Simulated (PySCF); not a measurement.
From one molecule to another.

First species: C3H8N2Si.
Cartesian coordinates in Å at the GFN2-xTB level; atoms count from 1:
```xyz
14
C3H8N2Si angstrom
Si     1.8524   -0.1401   -0.3427
C      0.2191    0.3329    0.5345
C     -0.5372    1.3290   -0.2982
N     -1.5861    0.8600   -0.8369
N     -1.7162   -0.4607   -0.5254
C     -0.8044   -0.8146    0.5699
H      2.5147   -1.1662    0.4667
H      1.5402   -0.6595   -1.6712
H      2.6867    1.0590   -0.4293
H      0.4295    0.7297    1.5299
H     -0.2159    2.3354   -0.4858
H     -2.6810   -0.7496   -0.4386
H     -1.3319   -0.8589    1.5342
H     -0.3707   -1.7969    0.3707
```

Second species: C5H5FP2.
Atom-mapped SMILES: `[CH3:1][c:2]1[cH:3][p:4][cH:5][p:6][c:7]1[F:8]` (hydrogens: H9, H10, H11 on C1; H12 on C3; H13 on C5)

Levels: CAM-B3LYP/def2-SVPD for HOMO energy, LUMO energy, HOMO–LUMO gap and static isotropic polarisability; TDDFT CAM-B3LYP/def2-SVPD for lowest singlet excitation; TDA CAM-B3LYP/def2-SVPD for lowest triplet excitation (Tamm–Dancoff). Geometries: GFN2-xTB. Each structure is a single optimised conformer of the isolated species, non-relativistic unless stated; the electronic structure was computed with PySCF and density fitting.

| property | column X | column Y |
| --- | --- | --- |
| HOMO energy | -7.37 eV | -8.27 eV |
| LUMO energy | 1.03 eV | -1.10 eV |
| HOMO–LUMO gap | 8.40 eV | 7.17 eV |
| lowest singlet excitation | 5.39 eV | 4.19 eV |
| lowest triplet excitation (Tamm–Dancoff) | 3.63 eV | 2.79 eV |
| static isotropic polarisability | 74.8 au | 107.0 au |

Problem. Which column belongs to which species?

Solution. Column X is the first species and column Y the second. The first has 14 atoms and 54 electrons, the second 13 and 74.

Problem. How does each property change from the first species to the second?

Solution. HOMO energy -0.90 eV; LUMO energy -2.13 eV; HOMO–LUMO gap -1.23 eV; lowest singlet excitation -1.20 eV; lowest triplet excitation (Tamm–Dancoff) -0.84 eV; static isotropic polarisability +32.2 au.

On the first: The vertical singlet–triplet gap S1 − T1 is 1.76 eV (TDDFT singlet less Tamm–Dancoff triplet; S1: HOMO→LUMO, weight 0.70; T1: HOMO→LUMO, weight 0.48). S1 lies 3.01 eV below the HOMO–LUMO gap; its leading configuration is HOMO→LUMO, weight 0.70.

On the second: The principal polarisabilities are 67.0, 125.5 and 128.5 au; their mean is the isotropic value. The vertical singlet–triplet gap S1 − T1 is 1.40 eV (TDDFT singlet less Tamm–Dancoff triplet; S1: HOMO→LUMO, weight 0.35, beside HOMO→LUMO+1, weight 0.35; T1: HOMO→LUMO, weight 0.77).

Time and hardware: of two timed runs behind this (TDDFT CAM-B3LYP/def2-SVPD; inputs of 13 to 14 atoms), the shorter took 26 s of wall time and the longer 42 s, on one thread of Arm Neoverse V1. The hosts were shared with other jobs, which can slow a run.
